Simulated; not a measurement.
Molecule: sum formula AlOH3 (charge 0, singlet). SMILES: [OH][AlH2]

Atoms: O1, Al2, H3, H4, H5. Bonds: O1-Al2, O1-H3, Al2-H4, Al2-H5.

Optimised bond lengths (Å) and angles (degrees) at several levels: B3LYP-D3(BJ)/def2-TZVP with the program; wB97X-V/def2-TZVP with the program; MP2/def2-TZVP with the program.

```json
[
 {"coordinate": "O1-Al2", "B3LYP-D3(BJ)/def2-TZVP": "1.700", "wB97X-V/def2-TZVP": "1.699", "MP2/def2-TZVP": "1.705"},
 {"coordinate": "O1-H3", "B3LYP-D3(BJ)/def2-TZVP": "0.958", "wB97X-V/def2-TZVP": "0.957", "MP2/def2-TZVP": "0.960"},
 {"coordinate": "Al2-H4", "B3LYP-D3(BJ)/def2-TZVP": "1.579", "wB97X-V/def2-TZVP": "1.582", "MP2/def2-TZVP": "1.577"},
 {"coordinate": "Al2-H5", "B3LYP-D3(BJ)/def2-TZVP": "1.571", "wB97X-V/def2-TZVP": "1.574", "MP2/def2-TZVP": "1.569"},
 {"coordinate": "Al2-O1-H3", "B3LYP-D3(BJ)/def2-TZVP": "124.1", "wB97X-V/def2-TZVP": "124.0", "MP2/def2-TZVP": "122.7"},
 {"coordinate": "O1-Al2-H4", "B3LYP-D3(BJ)/def2-TZVP": "119.8", "wB97X-V/def2-TZVP": "119.6", "MP2/def2-TZVP": "120.0"}
]
```
